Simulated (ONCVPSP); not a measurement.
Transferability test, ONCV potential for Po (Z = 84)

```json
{
  "Element": "polonium",
  "Generator": "ONCVPSP 4.0.1",
  "Type": "optimised norm-conserving Vanderbilt (ONCV)",
  "Functional": "PBE",
  "Relativity": "scalar-relativistic",
  "Frozen core": "[Xe] 4f14",
  "Valence charge": "16",
  "Reference configuration": "5d10 6s2 6p3 (charge +1)",
  "Partial waves": "6s: rc 1.75 bohr, ncon 5, nbas 8, qcut 3.5 1/bohr, 3 projectors, debl 0.3 Ha; 6p: rc 2.10 bohr, ncon 4, nbas 8, qcut 3.2 1/bohr, 3 projectors, debl 2.5 Ha; 5d: rc 1.35 bohr, ncon 4, nbas 9, qcut 10.3 1/bohr, 3 projectors, debl 3.5 Ha; f scattering state at 0.05 Ha: rc 1.90 bohr, ncon 3, nbas 7, qcut 5.3 1/bohr, 2 projectors, debl 0.9 Ha",
  "Local potential": "polynomial inside 1.05 bohr (lpopt 5, dvloc0 4 Ha)",
  "Core correction": "Teter function, fcfact 4.5, rcfact 1.05"
}
```

In the s channel the program set the typed energies aside and used -0.918, 0.250, 0.550 Ha.

Energies are relative to the spin-unpolarised reference configuration 5d10 6s2 6p3; without spin polarisation the order of configurations can differ from experiment.

```csv
valence configuration,charge,ΔE all-electron (eV),error AE − PS (meV)
5d10 6s2 6p4,0,-9.210,+4.3
5d10 6s2 6p2,+2,16.996,-8.0
5d10 6s2 6p1,+3,42.504,-17
5d10 6s2 6p0,+4,77.103,-15
```

Levels in the configuration 5d10 6s2 6p2:

```csv
level,all-electron (eV),pseudo (eV)
5d,-51.473,-51.417
6s,-33.968,-33.963
6p,-21.157,-21.156
```

Note: ghosts flagged at negative energy: s at -181.8 eV; GHOST(+) flagged for p at 68.2 eV, s at 245.0 eV. A true bound ghost makes a file unfit for plane-wave use.

The ONCVPSP run behind this took 5.7 s of wall time on one thread (processor not recorded).
